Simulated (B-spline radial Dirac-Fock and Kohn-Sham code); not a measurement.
# Magnetic form factor of the 4d shell of Po⁴⁵⁺

System: polonium as Po⁴⁵⁺, [Kr] 4d3.

Input file task.json (cfg lists n, l and occupation; rrms is the nuclear radius in fm):

```json
{"items": [{
  "Z": 84,
  "q": 45,
  "cfg": [[1, 0, 2], [2, 0, 2], [2, 1, 6], [3, 0, 2], [3, 1, 6], [3, 2, 10], [4, 0, 2], [4, 1, 6], [4, 2, 3]],
  "A": 209,
  "rrms": 5.5628,
  "do": ["scatter"],
  "s": [0.0, 0.07, 0.08, 0.09, 0.11, 0.13, 0.16, 0.19, 0.22, 0.26, 0.31, 0.37, 0.43, 0.51, 0.61, 0.72, 0.85, 1.01, 1.19, 1.41, 1.68, 1.98, 2.35],
  "pz": [0, 0.1, 0.2, 0.3, 0.4, 0.5, 0.6, 0.8, 1.0, 1.2, 1.4, 1.6, 1.8, 2.0, 2.5, 3.0, 4.0, 5.0, 7.0, 10.0, 15.0, 20.0, 30.0, 40.0, 60.0, 100.0],
  "hv_scatter": [1000, 2000, 5000, 8047.8, 10000, 100000, 200000, 1000000]
}]}
```

Command: `python xray_run.py task.json out`

Calculated with a radial B-spline solver, using Dirac-Fock densities. ⟨j_K⟩ is the integral of the 4d radial density with the spherical Bessel function j_K(4πsr), s = sin θ/λ.

| s (Å⁻¹) | ⟨j0⟩ | ⟨j2⟩ | ⟨j4⟩ |
| --- | --- | --- | --- |
| 0 | 1.0000 | 0.0000 | 0.0000 |
| 0.07 | 0.9950 | 0.0020 | 0.0000 |
| 0.08 | 0.9934 | 0.0026 | 0.0000 |
| 0.09 | 0.9917 | 0.0033 | 0.0000 |
| 0.11 | 0.9876 | 0.0050 | 0.0000 |
| 0.13 | 0.9827 | 0.0069 | 0.0000 |
| 0.16 | 0.9739 | 0.0104 | 0.0000 |
| 0.19 | 0.9634 | 0.0146 | 0.0001 |
| 0.22 | 0.9511 | 0.0194 | 0.0001 |
| 0.26 | 0.9323 | 0.0267 | 0.0003 |
| 0.31 | 0.9050 | 0.0373 | 0.0005 |
| 0.37 | 0.8671 | 0.0517 | 0.0010 |
| 0.43 | 0.8243 | 0.0678 | 0.0018 |
| 0.51 | 0.7609 | 0.0908 | 0.0035 |
| 0.61 | 0.6742 | 0.1209 | 0.0067 |
| 0.72 | 0.5737 | 0.1533 | 0.0121 |
| 0.85 | 0.4547 | 0.1875 | 0.0211 |
| 1.01 | 0.3180 | 0.2188 | 0.0360 |
| 1.19 | 0.1887 | 0.2355 | 0.0567 |
| 1.41 | 0.0762 | 0.2287 | 0.0838 |

Radial moments of the shell: ⟨r²⟩ = 0.1400, ⟨r⁴⟩ = 0.02855, ⟨r⁶⟩ = 0.007626 in powers of bohr.
